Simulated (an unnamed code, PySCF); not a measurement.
System: CH5FO, net charge 0, singlet state. 
Structure (B3LYP-D3(BJ)/def2-TZVP (unnamed code) minimum search):
SMILES: CO.F
```xyz
8

F      0.0272    -1.7417     0.8145
H     -0.2712    -0.9032     0.4831
C      0.5842     1.2305    -0.5789
O     -0.6190     0.5612    -0.1790
H      1.0934     0.6914    -1.3810
H      1.2289     1.2540     0.2963
H      0.3720     2.2536    -0.8952
H     -1.2218     0.5067    -0.9281
```
Charge 0, spin multiplicity 1.

Property: vertical triplet-singlet gap (E(triplet) - E(singlet); each state is the SCF solution reached for its spin), in kcal/mol. Correlated levels leave the core frozen unless marked. UHF or UKS for open shells. No spin-orbit coupling. No relativistic terms. Basis-set limits of correlation are two-point, X^-3; Hartree-Fock from the larger set. The bracket is a focal-point correction in the basis named.

```json
[
 {"level": "PBE/def2-TZVPD", "program": "unnamed code", "vertical triplet-singlet gap (kcal/mol)": "155.6"},
 {"level": "r2SCAN/def2-TZVPD", "program": "unnamed code", "vertical triplet-singlet gap (kcal/mol)": "___"},
 {"level": "B3LYP/def2-TZVPD", "program": "unnamed code", "vertical triplet-singlet gap (kcal/mol)": "___"},
 {"level": "PBE0/def2-TZVPD", "program": "unnamed code", "vertical triplet-singlet gap (kcal/mol)": "162.7"},
 {"level": "BHLYP/def2-TZVPD", "program": "unnamed code", "vertical triplet-singlet gap (kcal/mol)": "___"},
 {"level": "M06-2X/def2-TZVPD", "program": "PySCF", "vertical triplet-singlet gap (kcal/mol)": "171.5"},
 {"level": "CAM-B3LYP/def2-TZVPD", "program": "unnamed code", "vertical triplet-singlet gap (kcal/mol)": "166.4"},
 {"level": "wB97M-V/def2-TZVPD", "program": "unnamed code", "vertical triplet-singlet gap (kcal/mol)": "168.9"},
 {"level": "wB97X-V/def2-TZVPD", "program": "unnamed code", "vertical triplet-singlet gap (kcal/mol)": "170.7"},
 {"level": "B2PLYP/def2-TZVPD", "program": "unnamed code", "vertical triplet-singlet gap (kcal/mol)": "___"},
 {"level": "SCS-MP2/aug-cc-pVDZ", "program": "unnamed code", "vertical triplet-singlet gap (kcal/mol)": "176.2"},
 {"level": "SCS-MP2/aug-cc-pVTZ", "program": "unnamed code", "vertical triplet-singlet gap (kcal/mol)": "179.2"},
 {"level": "CCSD/aug-cc-pVDZ", "program": "unnamed code", "vertical triplet-singlet gap (kcal/mol)": "167.1"},
 {"level": "CCSD/aug-cc-pVTZ", "program": "unnamed code", "vertical triplet-singlet gap (kcal/mol)": "169.0"},
 {"level": "RI-MP2/CBS(aug-cc-pVTZ,aug-cc-pVQZ)+[CCSD(T)-MP2]/aug-cc-pVTZ", "program": "unnamed code", "vertical triplet-singlet gap (kcal/mol)": "171.4"}
]
```

Task: What belongs in the gaps?

Result: 
- r2SCAN/def2-TZVPD, vertical triplet-singlet gap (kcal/mol): 158.9
- B3LYP/def2-TZVPD, vertical triplet-singlet gap (kcal/mol): 162.5
- BHLYP/def2-TZVPD, vertical triplet-singlet gap (kcal/mol): 166.1
- B2PLYP/def2-TZVPD, vertical triplet-singlet gap (kcal/mol): 168.1
